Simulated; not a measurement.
`CB(C)[SiH2]F` → `CB(C)F` + `[SiH2]` at 500 K and 1 bar (silylene formation by 1,1-elimination).

Isolated molecules relaxed with PBE0-D4/def2-TZVP; ΔE leaves out vibrations. CCSD(T)/CBS adds triple-zeta CCSD(T) − MP2 to the extrapolated MP2 energy (def2 sets, frozen cores). This one scheme is used for every species. One conformer a species, not always the lowest.

```csv
species,CCSD(T)/CBS energy (Eh),H − E (kJ/mol),S (J/(mol·K))
`CB(C)[SiH2]F`,-494.64628,306.8,446.8
`CB(C)F`,-204.38401,247.6,365.4
`[SiH2]`,-290.19011,48.0,226.5
```

H − E and S are ideal-gas, rigid-rotor, harmonic terms from PBE0-D4/def2-TZVP, for one conformer and one mirror image of each species. 1 Eh = 2625.50 kJ/mol, R = 8.31446 J/(mol·K).

Task: By hand: ΔE, ΔH, ΔS and ΔG.

Result: ΔE = (-204.38401) + (-290.19011) − (-494.64628) = 0.07216 Eh = 189.5 kJ/mol. Δ(H − E) = 247.6 + 48.0 − 306.8 = -11.2, so ΔH = 178.3 kJ/mol. ΔS = 365.4 + 226.5 − 446.8 = 145.1 J/(mol·K). ΔG = 178.3 − 500 × (145.1)/1000 = 105.8 kJ/mol.

Task: By hand: the equilibrium constant, and the temperature at which ΔG would vanish if ΔH and ΔS stayed fixed.

Result: log₁₀ K = −ΔG/(RT ln 10) = -11.1. ΔG = 0 at ΔH/ΔS = 1229 K.

The number of gas molecules changes by +1, which sets the sign of ΔS. A doubt of 5 kJ/mol in ΔE shifts log₁₀ K by 0.5 here. Other conformers and mirror images would add mixing entropy, several J/(mol·K) or more a flexible species. Modes under 60 cm⁻¹, often nearly free rotors, make the harmonic entropy too high. These are equilibria of isolated gas molecules and say nothing of rates. Largest T1 diagnostic: 0.014 (customary marks: 0.02 for closed shells, 0.045 for open ones).

Wall-clock times of runs on species here (3 to 13 atoms): PBE0-D4/def2-TZVP relaxation (3 runs), 1.3 to 30 s each; PBE0-D4/def2-TZVP vibrational analysis (3 runs), 0.9 s to 2.1 min each. They ran on 2 to 4 threads of Arm Neoverse V2 or Intel Xeon Platinum 8488C (where recorded). Some hosts were shared with other jobs. The program was a development build.
